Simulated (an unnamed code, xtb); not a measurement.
## Isomers of CH9NSbSi+ in order of energy

9 gas-phase structures of CH9NSbSi+, found in a search over its isomers (lower ones may exist). Each was relaxed with GFN2-xTB; where two conformers were screened, the lower at r2SCAN-D4/def2-SVP is listed:

A. `C[SiH2][NH2+][SbH2]`, a singlet
B. `[CH3][SbH2+][SiH2]N`, a singlet
C. `[CH3][SbH][SiH2][NH3+]`, a singlet
D. `C[SiH2][SbH][NH3+]`, a singlet
E. `C[N@H+]([SiH3])[SbH2]`, a singlet
F. `[CH3][SbH][NH2+][SiH3]`, a singlet
G. `C[NH2+][SiH2][SbH2]`, a singlet
H. `[CH3][Sb]([NH3+])[SiH3]`, a singlet
I. `C[NH2+][SbH][SiH3]`, a singlet

Make a reasoned guess at their ranking by r2SCAN-D4/def2-SVP single-point energy.

Calculated order at r2SCAN-D4/def2-SVP: D (0.0), A (0.5), C (2.8), H (5.1), F (7.6), G (8.8), I (14.8), B (17.9), E (20.0) kcal/mol. Less than 1 kcal/mol parts D and A, so the order within that pair means little. CCSD(T)/def2-SVP + ΔMP2/def2-TZVPP after further relaxation puts A lowest instead.

Energies above the lowest of each column, in kcal/mol; the last columns are at BLYP-D3(BJ)/def2-SVP geometries and were run for some of them only (a dash: not run or not comparable):

| structure | GFN2-xTB | HF/STO-3G | r2SCAN-D4/def2-SVP | BLYP-D3(BJ)/def2-SVP | CCSD(T)/def2-SVP + ΔMP2/def2-TZVPP |
| --- | --- | --- | --- | --- | --- |
| D | 13.2 | 13.1 | 0.0 | 0.5 | 2.1 |
| A | 5.4 | 0.0 | 0.5 | 0.0 | 0.0 |
| C | 18.7 | 10.6 | 2.8 | 2.7 | – |
| H | 8.4 | 13.2 | 5.1 | – | – |
| F | 0.0 | 3.6 | 7.6 | – | – |
| G | 16.3 | 14.1 | 8.8 | – | – |
| I | 8.8 | 21.5 | 14.8 | – | – |
| B | 18.4 | 19.7 | 17.9 | – | – |
| E | 1.9 | 16.6 | 20.0 | – | – |

CCSD(T)/def2-SVP + ΔMP2/def2-TZVPP puts A lowest of those it was run on; GFN2-xTB picks F, r2SCAN-D4/def2-SVP picks D. CCSD(T)/def2-SVP + ΔMP2/def2-TZVPP orders those it was run on as A (0.0), D (2.1) kcal/mol. Flexible structures stand in one conformer each, not always the lowest. Frequencies (BLYP-D3(BJ)/def2-SVP) were run for A, D alone. Atoms past krypton carry core potentials in the def2 sets, without spin–orbit terms. ΔMP2 is the change of the MP2 energy from the smaller to the larger basis.

Over these structures GFN2-xTB departs from r2SCAN-D4/def2-SVP by 8.3 kcal/mol on average once a common shift is removed. The r2SCAN-D4/def2-SVP energy: about 2 s on a shared host (unnamed code).

Hardware used for the timed runs behind this: 2 threads of Arm Neoverse V2. The machines were shared, and the unnamed code was a development build.
